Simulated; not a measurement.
Species: F IV. Configuration: [He] 2s2 2p2. Method: Dirac Kohn-Sham, LDA (Slater exchange, Perdew-Zunger correlation), spin-unpolarised, spherical densities, finite nucleus; open shells are shared between the two j in proportion to 2j + 1; Fermi nuclear charge, rms radius 2.8976 fm; computed with a radial shooting solver on a logarithmic mesh with Libxc functionals.

Radial electron density D(r) = 4 pi r^2 rho(r):

r (bohr)  D(r) (e/bohr)
0.01679           1.195
0.01848           1.403
0.0205            1.666
0.02257           1.944
0.02504           2.288
0.02757           2.649
0.03059           3.088
0.03367           3.540
0.03736           4.078
0.04113           4.618
0.04563           5.243
0.05023           5.851
0.05574           6.527
0.06135           7.154
0.06808           7.813
0.07494           8.380
0.08315           8.919
0.09153           9.318
0.1016            9.612
0.1118            9.731
0.124             9.671
0.1365            9.431
0.1515            8.972
0.1668            8.382
0.1851            7.598
0.2037            6.789
0.226             5.887
0.2488            5.097
0.2761            4.362
0.3039            3.847
0.3372            3.508
0.3712            3.405
0.4118            3.501
0.4533            3.735
0.503             4.070
0.5537            4.377
0.6144            4.620
0.6763            4.699
0.7504            4.585
0.826             4.289
0.9166            3.788
1.009             3.208
1.119             2.524
1.232             1.907
1.367             1.313
1.505            0.8684
1.67             0.5114
1.838            0.2891
2.04             0.1416
2.245           0.06647
2.491           0.02615
2.743          0.009853
3.043          0.002990

D(r) has 2 maxima, at r = 0.115, 0.676 bohr, and minima at 0.371 bohr, inside which lie 2.18 electrons.

Timing: the calculation behind this needed 0.03 s of wall time on one thread (processor not recorded).
